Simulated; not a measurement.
Species: Bk16+. Configuration: [Hg] 5f1 (the NIST ground configuration).

All-electron calculation, scalar-relativistic Kohn-Sham, PBE, spin-unpolarised, spherical densities, point nucleus. Program: a radial shooting solver on a logarithmic mesh with Libxc functionals.

Energy parts (eV):
part                       energy
total                  -870889.64
kinetic                1052447.18
electron-nucleus      -2204985.12
Hartree                 295469.94
exchange-correlation    -13821.64

Orbitals (lengths in bohr, moments of r in powers of bohr; r(max) is where P^2 peaks):
orbital  occ.  eigenvalue (eV)       <r^4>    r(max)
1s          2        -132686.3   1.460e-07  0.007334
2s          2        -25577.98  0.00001947   0.04435
2p          6        -20853.52  0.00001887   0.03857
3s          2        -6800.757   0.0006853    0.1260
3p          6        -5506.909   0.0008564    0.1303
3d         10        -4483.354   0.0006661    0.1068
4s          2        -2013.969     0.01342    0.2798
4p          6        -1592.109     0.01919    0.3019
4d         10        -1202.263     0.02362    0.3043
4f         14        -801.3719     0.02459    0.2613
5s          2        -688.5017      0.2138    0.5708
5p          6        -551.5401      0.3401    0.6349
5d         10        -414.8362      0.5648    0.7018
5f          1        -281.0491       1.187    0.8014
6s          2        -313.2827       2.613     1.103

The highest occupied level is 5f at -281.05 eV. Summed over all electrons, <r^2> = 17.91 bohr^2, which gives a Langevin (diamagnetic) susceptibility term of -14.2 x 10^-6 cm^3/mol. The density falls to 0.001 e/bohr^3 at r = 2.14 bohr.

The run behind this took 0.2 s (wall time) on one thread (processor not recorded).
